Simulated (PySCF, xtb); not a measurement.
hexafluoro-2-butyne (C4F6), SMILES C(#CC(F)(F)F)C(F)(F)F.

Coordinates come from a PBE-D3(BJ)/def2-SVP optimisation.

Method: PySCF with C-PCM-B3LYP/def2-SVP.

The values are the electrostatic part of the solvation free energy, E(continuum) − E(gas) at the gas-phase geometry, in a cavity of scaled van der Waals radii (PySCF's table); cavitation and dispersion terms are not included. In vacuum the orbital gap is 8.11 eV. The dipole moment in vacuum is 0.00 D.

Task: Estimate the values in water (ε = 78.36), benzene (ε = 2.27), cyclohexanone (ε = 15.62). (An estimate is asked for; the answer gives what the named calculation found.)

Result: 
```json
[
 {"solvent": "water", "ε": "78.36", "ΔG(elec) (kcal/mol)": "-1.4", "dipole (D)": "0.00", "gap (eV)": "8.09"},
 {"solvent": "benzene", "ε": "2.27", "ΔG(elec) (kcal/mol)": "-0.8", "dipole (D)": "0.00", "gap (eV)": "8.10"},
 {"solvent": "cyclohexanone", "ε": "15.62", "ΔG(elec) (kcal/mol)": "-1.3", "dipole (D)": "0.00", "gap (eV)": "8.09"}
]
```

For comparison, GFN2-xTB/ALPB(water) (xtb, at the GFN2-xTB geometry, all terms of that model) gives 1.1 kcal/mol.
